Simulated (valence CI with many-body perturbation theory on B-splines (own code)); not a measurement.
# Questions on Rn LXXIV

Level of theory: relativistic CI+MBPT: three valence electrons over a frozen Dirac-Fock core [Ne], a basis of 11 s, 11 p, 9 d, 7 f, 5 g, 2 h, 1 i functions for each j, with the one-electron correlation potential Σ1, the two-electron term Σ2, the three-electron term Σ3, Breit, model QED; selected CI, second order for the rest (own B-spline code, finite nucleus).

No measured spectrum was set against this ion. As an estimate, large intervals hold to a few tenths of a per cent, small ones and those within an open d or f shell to about a per cent.

Levels are named by their leading jj configuration (3d3/2^4 stands for four electrons in 3d with j = 3/2), which in mixed levels can hold well under half, so a name can repeat and another be missing.

Rates and lifetimes use the calculated energies. Strong lines usually hold to 10 to 20 %, long lifetimes can be off by a factor of two.

Task: What is the ground level?

Result: (3s^2 3p1/2) J=1/2, composition 100 % 3s2 3p 2P°, g = 0.639.

Task: Among levels below 2498.8 eV, which E1 lines absorb most strongly from the ground level?

Result: to (3s^2 3d3/2) J=3/2 at 1.193 nm, f = 0.625; to (3s 3p1/2 3p3/2) J=1/2 at 1.252 nm, f = 0.254; to (3s 3p1/2 3p3/2) J=3/2 at 1.271 nm, f = 0.112.

Task: Name the longest-lived excited levels whose lifetime is computed, and their main decay.

Result: (3s 3p3/2 3d5/2) J=9/2 at 2100.5 eV lives 507 ps, mostly by M1 to (3s 3p1/2 3d5/2) J=7/2.

Task: What is the ionisation energy?

Result: 9781.3 eV; NIST lists 9780 ± 90 eV (theoretical).

Task: What are the static dipole polarisabilities of the lowest levels?

Result: (3s^2 3p1/2) J=1/2 0.00124 bohr³, of which the core gives 2.20e-05.

Time and hardware: the run behind this took 94 s of wall time on one thread of Arm Neoverse V1. The host was shared with other jobs, which can slow a run.
